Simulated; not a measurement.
The actinium ion Ac4+, 85 electrons, occupied as [Hg] 6p5 (the NIST ground configuration).

Calculated with a radial shooting solver on a logarithmic mesh with Libxc functionals: scalar-relativistic Kohn-Sham, PBE, spin-polarised, spherical densities, finite nucleus; open shells are filled with parallel spins first (spin-orbit coupling, left out, can overturn this in heavy ions); Fermi nuclear charge, rms radius 5.6697 fm.

Energy parts (Ry):
total: -51376.9811
kinetic: 59575.0453
electron-nucleus: -129110.3751
Hartree: 19045.5073
exchange-correlation: -887.1586

Orbitals (lengths in bohr, moments of r in powers of bohr; <r^-3> diverges for s and p1/2; r(90%) holds 90 % of the orbital's charge):
| orbital | occ. | eigenvalue (Ry) | r(90%) | <r^-3> | <r^2> |
|---|---|---|---|---|---|
| 1s up | 1 | -7866.215 | 0.0264 | - | 0.0002873 |
| 1s down | 1 | -7866.212 | 0.0264 | - | 0.0002873 |
| 2s up | 1 | -1454.483 | 0.0939 | - | 0.004311 |
| 2s down | 1 | -1454.482 | 0.0939 | - | 0.004311 |
| 2p up | 3 | -1222.600 | 0.0909 | 41300 | 0.003791 |
| 2p down | 3 | -1222.598 | 0.0909 | 41300 | 0.003791 |
| 3s up | 1 | -364.6858 | 0.228 | - | 0.02761 |
| 3s down | 1 | -364.6841 | 0.228 | - | 0.02761 |
| 3p up | 3 | -299.7059 | 0.238 | 9889 | 0.02926 |
| 3p down | 3 | -299.7040 | 0.238 | 9889 | 0.02926 |
| 3d up | 5 | -240.2491 | 0.223 | 1131 | 0.02431 |
| 3d down | 5 | -240.2473 | 0.223 | 1131 | 0.02431 |
| 4s up | 1 | -92.56831 | 0.483 | - | 0.1287 |
| 4s down | 1 | -92.56544 | 0.483 | - | 0.1287 |
| 4p up | 3 | -71.30165 | 0.524 | 2551 | 0.1491 |
| 4p down | 3 | -71.29862 | 0.524 | 2551 | 0.1491 |
| 4d up | 5 | -48.85840 | 0.559 | 263.8 | 0.1639 |
| 4d down | 5 | -48.85504 | 0.559 | 263.8 | 0.1639 |
| 4f up | 7 | -24.71379 | 0.590 | 57.69 | 0.1687 |
| 4f down | 7 | -24.71020 | 0.590 | 57.70 | 0.1687 |
| 5s up | 1 | -21.88018 | 1.01 | - | 0.5697 |
| 5s down | 1 | -21.87253 | 1.01 | - | 0.5697 |
| 5p up | 3 | -15.45781 | 1.15 | 571.8 | 0.7255 |
| 5p down | 3 | -15.45046 | 1.15 | 571.8 | 0.7250 |
| 5d up | 5 | -8.46395 | 1.40 | 46.75 | 1.043 |
| 5d down | 5 | -8.45165 | 1.40 | 46.87 | 1.040 |
| 6s up | 1 | -5.47653 | 2.21 | - | 2.739 |
| 6s down | 1 | -5.42141 | 2.21 | - | 2.730 |
| 6p up | 3 | -3.88840 | 2.65 | 100.6 | 3.892 |
| 6p down | 2 | -3.82645 | 2.66 | 100.7 | 3.907 |

The highest occupied level is 6p down at -52.061 eV. Spin moment in Bohr magnetons: 1. For comparison, the ionisation energy in NIST's Atomic Spectra Database is 55 eV (theoretical). In exact Kohn-Sham theory the highest level is minus the ionisation energy, but local and semilocal functionals leave it too shallow, through self-interaction and a potential that decays too fast; potentials with the right tail come closer. The density falls to 0.001 e/bohr^3 at r = 3.53 bohr.

The calculation behind this took 0.23 s on one thread (processor not recorded).
